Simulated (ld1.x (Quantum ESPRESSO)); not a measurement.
**Pseudopotential generation for Fe: RRKJ, PBE, scalar-relativistic.**

- Element: Fe
- Generator: ld1.x (Quantum ESPRESSO) 7.5
- Type: norm-conserving RRKJ (Kleinman–Bylander form)
- Functional: PBE
- Relativity: scalar-relativistic
- Frozen core: [Ne]
- Valence charge: 16
- Reference configuration: 3s2 3p6 3d6 4s1.5 4p0 (charge +0.5)
- Partial waves: 3p (bound): rc 1.40 bohr; 3d (bound): rc 1.45 bohr; 4f channel at 0.15 Ry: rc 1.40 bohr; 3s (bound): rc 1.20 bohr
- Local potential: the s channel
- Core correction: none
- rho0: 0.005

Occupied shells without a wave of their own: 4s. They enter only through the test configuration that unscreens the potential.

All-electron outer shells of the reference configuration (PBE, scalar-relativistic, ld1.x):

```tsv
shell	level (eV)	outermost node (bohr)	outermost maximum (bohr)
2p	-702.47	–	0.18
3s	-98.09	0.33	0.70
3p	-64.12	0.30	0.72
3d	-11.55	–	0.71
4s	-8.69	1.00	2.35
4p	-4.18	1.10	3.02
```

Task: Does the generator finish with these settings?

Result: No. ld1.x (Quantum ESPRESSO) 7.5 stopped with "compute_chi: n is too large": near the origin the numerical χ = (ε − T − V_loc)φ did not join its small-r series within 0.05 bohr.

Time and hardware: the calculation behind this lasted 0.11 s of wall time on one thread (processor not recorded).
